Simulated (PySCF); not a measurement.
L and K shells in `C=NC1=C[SiH2]S1`

Species: C3H5NSSi.
Geometry (GFN2-xTB, Å), atoms numbered from 1 in this order:
```xyz
11
C3H5NSSi angstrom
C      2.4745   -0.1087    0.1598
N      1.4723    0.6052    0.4402
C      0.2126    0.2251    0.1369
C     -0.9255    0.9032    0.3897
Si    -2.1503   -0.3092   -0.3404
S     -0.2427   -1.3219   -0.7005
H      3.4531    0.2567    0.4309
H      2.4009   -1.0754   -0.3425
H     -0.9621    1.8597    0.8805
H     -2.9571   -1.0822    0.5882
H     -2.7702    0.0502   -1.6043
```

Level of theory: delta-SCF UKS SCAN, pcX-2 on the ionised atom, pcseg-1 elsewhere, spin-free X2C in PySCF. Vertical ΔSCF values, vacuum level as zero. Spin–orbit coupling isn't in the SCF: each 2p doublet comes from a relaxed spin-free hole plus a matrix of the shell (mean-field spin–orbit coupling and the ground-state 2p splitting), with 2p3/2 averaged over its two sublevels. The splitting includes the ligand field, and 2p3/2 is the mean of two sublevels.

When a 2p electron fills a 1s hole, the emitted photon carries the energy difference of the two hole states (Kα1 from 2p3/2, Kα2 from 2p1/2), here at the ground state's geometry.

```tsv
atom	Kα1 (eV)	Kα2 (eV)	2p3/2 binding energy (eV)
Si5	1739.79	1739.16	107.24
```

What are the 1s and 2p1/2 binding energies?

1s = Kα1 + 2p3/2, and 2p1/2 = 1s − Kα2:

| atom | environment | 1s (eV) | 2p1/2 (eV) |
| --- | --- | --- | --- |
| Si5 | SiH2 silicon | 1847.03 | 107.87 |

And the 1s levels of the other atoms?

C4 (alkene CH carbon) 289.51 eV; C3 (vinylic carbon bearing nitrogen) 291.95 eV; N2 (imine nitrogen) 405.20 eV; S6 (sulfur bonded to C and Si) 2476.28 eV.

The list is incomplete; no value stands for C 1s of C1 (hole states with ⟨S²⟩ of 1 or more are left out). Spin contamination (⟨S²⟩ against 0.75 for a pure doublet) is marked for C 1s of C3 (0.94), which makes this value less certain. One conformer (not necessarily the lowest) at the GFN2-xTB geometry, without solvent, vibrations or thermal averaging.

The run took 74 s on one thread of an Arm Neoverse V2, no GPU (shared host), and the process peaked at 0.45 GiB of memory.
